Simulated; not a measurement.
Born–Oppenheimer molecular dynamics of CH₉BN₂ (13 atoms, charge 0, multiplicity 1). It starts at the highest image of a converged band. Of that band: The profile has 2 maxima (images 2, 4) with wells between them (image 3): this band takes more than one step, which may be the mechanism or a detour left from its start path. Neighbouring images differ by up to 2.3 eV, so the band resolves the path poorly. A vibrational analysis at the climbing image gives one clearly imaginary mode, 1592i cm⁻¹: a first-order saddle point.

These are results of an electronic-structure code, RKS B3LYP/6-31G*, not measurements.

- ensemble: NVE (velocity Verlet)
- time step: 0.5 fs
- steps asked: 200
- starting velocities drawn for: 100 K
- seed: 3291

Frames 1 fs apart, positions in Å, forces in eV/Å.

Velocities at 10 fs (Å/ps):

```
B 1.68 4.00 1.64
H 1.56 0.66 3.63
C 0.16 -1.73 -0.93
H -4.34 -0.77 -13.44
H 4.54 -2.05 13.50
H -0.53 6.25 3.45
N -1.36 -1.28 -0.08
H -5.16 12.80 3.15
H 15.55 -10.01 -3.06
N 0.33 0.02 -0.64
H 3.73 3.29 -2.25
H -8.93 0.81 -3.58
H -12.03 -15.64 2.10
```

```xyz
13
Properties=species:S:1:pos:R:3:forces:R:3 time_fs=10 energy_less_start_eV=0.045 T=69
B -0.112 0.408 -0.092 0.08 1.55 0.43
H -0.186 -0.179 1.315 0.08 -0.06 0.10
C 1.304 -0.010 -0.645 -0.09 -0.27 -0.74
H 1.297 -1.061 -0.962 0.09 -0.07 -0.04
H 1.476 0.589 -1.563 0.11 -0.16 0.29
H 2.163 0.108 0.019 -0.04 0.19 0.15
N -1.330 0.122 -0.834 0.57 -0.10 0.10
H -1.324 -0.787 -1.269 -0.06 -0.33 -0.23
H -2.191 0.217 -0.326 -0.47 0.17 0.17
N -0.112 1.894 0.599 -0.34 -0.65 -0.34
H -1.006 2.367 0.511 0.01 0.10 0.03
H 0.651 2.532 0.411 0.18 -0.01 -0.15
H -0.095 0.775 1.402 -0.12 -0.37 0.22
13
Properties=species:S:1:pos:R:3:forces:R:3 time_fs=11 energy_less_start_eV=0.042 T=71
B -0.110 0.412 -0.090 -0.02 1.60 0.19
H -0.184 -0.179 1.319 0.05 -0.10 0.15
C 1.304 -0.012 -0.646 -0.08 -0.45 -0.36
H 1.294 -1.062 -0.976 0.13 0.02 0.05
H 1.481 0.587 -1.549 0.13 0.06 -0.04
H 2.162 0.115 0.023 -0.12 0.08 0.08
N -1.331 0.121 -0.834 1.18 0.31 0.15
H -1.329 -0.776 -1.267 0.00 -0.81 -0.48
H -2.178 0.208 -0.328 -1.04 0.29 0.50
N -0.111 1.894 0.599 -0.48 -0.68 -0.36
H -1.002 2.371 0.509 -0.06 0.08 0.01
H 0.643 2.533 0.407 0.38 0.09 -0.19
H -0.108 0.757 1.406 -0.06 -0.49 0.28
13
Properties=species:S:1:pos:R:3:forces:R:3 time_fs=12 energy_less_start_eV=0.023 T=85
B -0.108 0.419 -0.088 -0.11 1.66 -0.08
H -0.182 -0.180 1.325 0.01 -0.16 0.23
C 1.304 -0.015 -0.648 -0.08 -0.60 0.04
H 1.291 -1.063 -0.989 0.16 0.09 0.13
H 1.488 0.585 -1.535 0.15 0.29 -0.36
H 2.160 0.123 0.028 -0.19 -0.03 0.01
N -1.331 0.120 -0.834 1.31 0.41 0.28
H -1.335 -0.773 -1.270 0.05 -0.92 -0.53
H -2.176 0.202 -0.325 -1.13 0.33 0.55
N -0.112 1.893 0.598 -0.49 -0.58 -0.42
H -0.999 2.375 0.507 -0.10 0.06 -0.01
H 0.639 2.535 0.401 0.42 0.09 -0.20
H -0.121 0.735 1.412 -0.01 -0.63 0.35
13
Properties=species:S:1:pos:R:3:forces:R:3 time_fs=13 energy_less_start_eV=-0.031 T=122
B -0.107 0.426 -0.086 -0.18 1.73 -0.38
H -0.180 -0.182 1.333 -0.03 -0.25 0.32
C 1.304 -0.017 -0.649 -0.09 -0.63 0.33
H 1.290 -1.063 -1.001 0.18 0.11 0.19
H 1.495 0.586 -1.524 0.14 0.42 -0.56
H 2.156 0.130 0.033 -0.22 -0.13 -0.04
N -1.330 0.119 -0.834 0.92 0.15 0.50
H -1.340 -0.779 -1.278 0.09 -0.59 -0.34
H -2.183 0.198 -0.317 -0.69 0.29 0.27
N -0.112 1.892 0.596 -0.38 -0.35 -0.52
H -0.997 2.380 0.505 -0.09 0.02 -0.04
H 0.638 2.538 0.393 0.31 -0.03 -0.17
H -0.134 0.707 1.421 0.04 -0.75 0.43
13
Properties=species:S:1:pos:R:3:forces:R:3 time_fs=14 energy_less_start_eV=-0.099 T=170
B -0.105 0.435 -0.085 -0.24 1.84 -0.70
H -0.177 -0.186 1.343 -0.07 -0.42 0.42
C 1.304 -0.020 -0.650 -0.11 -0.47 0.42
H 1.290 -1.062 -1.011 0.19 0.09 0.23
H 1.504 0.590 -1.518 0.10 0.42 -0.55
H 2.151 0.137 0.037 -0.20 -0.21 -0.05
N -1.329 0.118 -0.833 0.28 -0.31 0.72
H -1.344 -0.790 -1.289 0.11 -0.01 -0.01
H -2.197 0.198 -0.307 0.00 0.22 -0.16
N -0.113 1.891 0.595 -0.19 -0.07 -0.64
H -0.996 2.385 0.503 -0.05 -0.03 -0.06
H 0.641 2.540 0.384 0.10 -0.21 -0.12
H -0.147 0.671 1.434 0.08 -0.82 0.52
13
Properties=species:S:1:pos:R:3:forces:R:3 time_fs=15 energy_less_start_eV=-0.169 T=219
B -0.104 0.446 -0.084 -0.29 1.96 -1.05
H -0.176 -0.195 1.359 -0.10 -0.69 0.51
C 1.304 -0.024 -0.651 -0.13 -0.15 0.31
H 1.293 -1.060 -1.019 0.18 0.02 0.23
H 1.514 0.599 -1.518 0.01 0.26 -0.34
H 2.143 0.141 0.042 -0.13 -0.27 -0.03
N -1.328 0.117 -0.832 -0.26 -0.74 0.90
H -1.347 -0.801 -1.300 0.13 0.52 0.31
H -2.212 0.199 -0.298 0.59 0.15 -0.54
N -0.114 1.889 0.593 -0.02 0.15 -0.76
H -0.995 2.390 0.500 0.01 -0.08 -0.08
H 0.644 2.540 0.373 -0.11 -0.37 -0.08
H -0.159 0.628 1.453 0.11 -0.77 0.62
13
Properties=species:S:1:pos:R:3:forces:R:3 time_fs=16 energy_less_start_eV=-0.257 T=282
B -0.103 0.459 -0.084 -0.34 2.07 -1.41
H -0.175 -0.210 1.378 -0.12 -1.06 0.57
C 1.304 -0.028 -0.652 -0.15 0.27 0.10
H 1.297 -1.058 -1.024 0.16 -0.08 0.21
H 1.524 0.610 -1.521 -0.09 0.01 -0.03
H 2.134 0.142 0.046 -0.03 -0.29 0.02
N -1.327 0.116 -0.830 -0.52 -0.96 1.04
H -1.348 -0.807 -1.308 0.15 0.82 0.51
H -2.220 0.203 -0.294 0.90 0.11 -0.74
N -0.114 1.888 0.590 0.08 0.22 -0.85
H -0.994 2.394 0.496 0.06 -0.11 -0.10
H 0.647 2.537 0.361 -0.22 -0.45 -0.04
H -0.170 0.578 1.477 0.11 -0.55 0.72
13
Properties=species:S:1:pos:R:3:forces:R:3 time_fs=17 energy_less_start_eV=-0.389 T=374
B -0.102 0.473 -0.085 -0.39 2.11 -1.74
H -0.176 -0.236 1.403 -0.12 -1.43 0.58
C 1.303 -0.031 -0.652 -0.19 0.66 -0.10
H 1.303 -1.057 -1.028 0.13 -0.16 0.17
H 1.534 0.621 -1.524 -0.17 -0.23 0.26
H 2.124 0.141 0.050 0.09 -0.29 0.07
N -1.326 0.114 -0.828 -0.42 -0.91 1.13
H -1.349 -0.806 -1.311 0.17 0.81 0.54
H -2.220 0.207 -0.298 0.85 0.11 -0.73
N -0.115 1.887 0.587 0.08 0.08 -0.87
H -0.992 2.398 0.491 0.07 -0.13 -0.10
H 0.647 2.529 0.349 -0.21 -0.41 -0.02
H -0.180 0.522 1.509 0.10 -0.21 0.82
13
Properties=species:S:1:pos:R:3:forces:R:3 time_fs=18 energy_less_start_eV=-0.569 T=501
B -0.102 0.489 -0.088 -0.43 2.03 -2.02
H -0.177 -0.275 1.434 -0.11 -1.56 0.56
C 1.303 -0.034 -0.653 -0.22 0.96 -0.21
H 1.310 -1.057 -1.030 0.07 -0.20 0.14
H 1.541 0.630 -1.525 -0.21 -0.40 0.44
H 2.116 0.137 0.054 0.18 -0.28 0.12
N -1.325 0.111 -0.825 0.01 -0.59 1.17
H -1.347 -0.797 -1.309 0.19 0.49 0.40
H -2.213 0.212 -0.308 0.47 0.16 -0.52
N -0.116 1.886 0.583 -0.01 -0.21 -0.83
H -0.990 2.400 0.485 0.05 -0.12 -0.09
H 0.646 2.518 0.337 -0.06 -0.27 -0.02
H -0.189 0.465 1.548 0.08 0.00 0.85
13
Properties=species:S:1:pos:R:3:forces:R:3 time_fs=19 energy_less_start_eV=-0.776 T=646
B -0.102 0.507 -0.092 -0.46 1.79 -2.23
H -0.180 -0.328 1.470 -0.10 -1.25 0.57
C 1.302 -0.036 -0.654 -0.25 1.10 -0.18
H 1.317 -1.059 -1.031 0.00 -0.17 0.12
H 1.547 0.635 -1.522 -0.20 -0.48 0.47
H 2.109 0.130 0.060 0.22 -0.25 0.13
N -1.325 0.108 -0.821 0.70 -0.07 1.19
H -1.344 -0.784 -1.304 0.20 -0.05 0.12
H -2.201 0.219 -0.323 -0.18 0.24 -0.16
N -0.117 1.885 0.579 -0.14 -0.57 -0.73
H -0.987 2.400 0.478 0.00 -0.08 -0.07
H 0.644 2.503 0.325 0.15 -0.07 -0.02
H -0.198 0.406 1.595 0.07 -0.13 0.79
13
Properties=species:S:1:pos:R:3:forces:R:3 time_fs=20 energy_less_start_eV=-0.976 T=787
B -0.103 0.527 -0.099 -0.47 1.42 -2.37
H -0.183 -0.393 1.512 -0.10 -0.64 0.61
C 1.301 -0.037 -0.655 -0.25 1.07 0.00
H 1.325 -1.063 -1.030 -0.08 -0.09 0.12
H 1.551 0.636 -1.514 -0.13 -0.43 0.35
H 2.104 0.121 0.068 0.19 -0.22 0.10
N -1.323 0.105 -0.816 1.39 0.48 1.20
H -1.339 -0.771 -1.297 0.20 -0.63 -0.20
H -2.191 0.228 -0.339 -0.85 0.34 0.19
N -0.118 1.883 0.574 -0.26 -0.85 -0.61
H -0.984 2.400 0.471 -0.06 -0.03 -0.05
H 0.644 2.489 0.312 0.34 0.11 0.00
H -0.205 0.347 1.650 0.07 -0.53 0.64
13
Properties=species:S:1:pos:R:3:forces:R:3 time_fs=21 energy_less_start_eV=-1.167 T=921
B -0.103 0.548 -0.107 -0.46 0.94 -2.44
H -0.188 -0.465 1.560 -0.10 -0.06 0.65
C 1.300 -0.038 -0.656 -0.25 0.90 0.30
H 1.332 -1.067 -1.029 -0.17 0.02 0.13
H 1.553 0.632 -1.503 -0.01 -0.29 0.11
H 2.101 0.110 0.075 0.12 -0.18 0.03
N -1.321 0.102 -0.810 1.72 0.83 1.22
H -1.332 -0.764 -1.292 0.20 -0.97 -0.37
H -2.188 0.240 -0.354 -1.18 0.39 0.35
N -0.119 1.881 0.569 -0.26 -0.93 -0.50
H -0.982 2.400 0.463 -0.10 0.02 -0.02
H 0.646 2.475 0.300 0.41 0.21 0.06
H -0.212 0.283 1.710 0.08 -0.89 0.48
```

Of the whole run (100 fs, mean temperature of the second half 1406 K): The conserved energy stayed within 0.11 meV per atom of its start (net change 0.093 meV per atom), so the integration is sound. The kinetic energy rose, since the run started high on the potential surface and went downhill. It ends in pieces (CH7BN2 + H2), so much of that is their flight and rotation, not heat. A run of 0.1 ps of so small a system gives no equilibrium averages. The orbitals stay closed-shell, which can raise the energy where a bond breaks towards radicals; this wasn't checked here.

The run took 5.6 min on 1 thread of Intel(R) Xeon(R) 6975P-C (Granite Rapids) (shared host), peak memory 0.17 GiB.
